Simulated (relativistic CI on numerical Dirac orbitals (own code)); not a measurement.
## Ds96+: q coefficients and field-shift factors

Computed by Dirac-Coulomb-Breit CI, separate exchange-only KLI orbitals for each configuration, derivatives by finite differences, unscaled Slater integrals, QED left out (own radial code, finite nucleus).

Configuration list (outside the closed core [Ne]): 3s2 3p2, 3s2 3p 3d, 3s 3p3, 3s2 3d2, 3p4, 3s 3p2 3d, 3p2 3d2, 3s 3p 3d2. Levels of other configurations are missing.

With x = (α/α₀)² − 1 an excitation energy changes as ω = ω₀ + qx; K = 2q/ω₀ is the relative enhancement. Terms are leading LS components, so labels can repeat. The field-shift factor is F = δν/δ⟨r²⟩ for the transition from the lowest level.

Lowest level 3s2 3p2 3P_0.

```tsv
Level	ω₀ (cm⁻¹)	q (cm⁻¹)	K	F (GHz/fm²)
3s2 3p2 3P_1	21710070	3.769e+07	3.47	-61400
3s2 3p2 1D_2	21813388	3.764e+07	3.45	-61500
3s 3p3 3P°_2	24480747	3.82e+07	3.12	-277000
3s2 3p 3d 3F°_2	24689883	3.795e+07	3.07	-77800
3s 3p3 1P°_1	24726984	3.813e+07	3.08	-205000
3s2 3p 3d 3D°_1	25492387	3.825e+07	3	-151000
3s 3p2 3d 3D_1	27530242	3.854e+07	2.8	-294000
3s 3p2 3d 3D_2	27640855	3.857e+07	2.79	-294000
3s2 3p 3d 3P°_2	29001364	4.232e+07	2.92	-60600
3s2 3p 3d 3F°_3	29041213	4.233e+07	2.91	-59500
3s 3p2 3d 3D_3	31785681	4.287e+07	2.7	-294000
3s 3p2 3d 3D_2	31996822	4.297e+07	2.69	-294000
3s2 3p2 3P_2	43669698	7.553e+07	3.46	-126000
```

At this charge energies of transitions that change n are usually good to better than 1 %, and those within a shell (Δn = 0) to a few per cent.
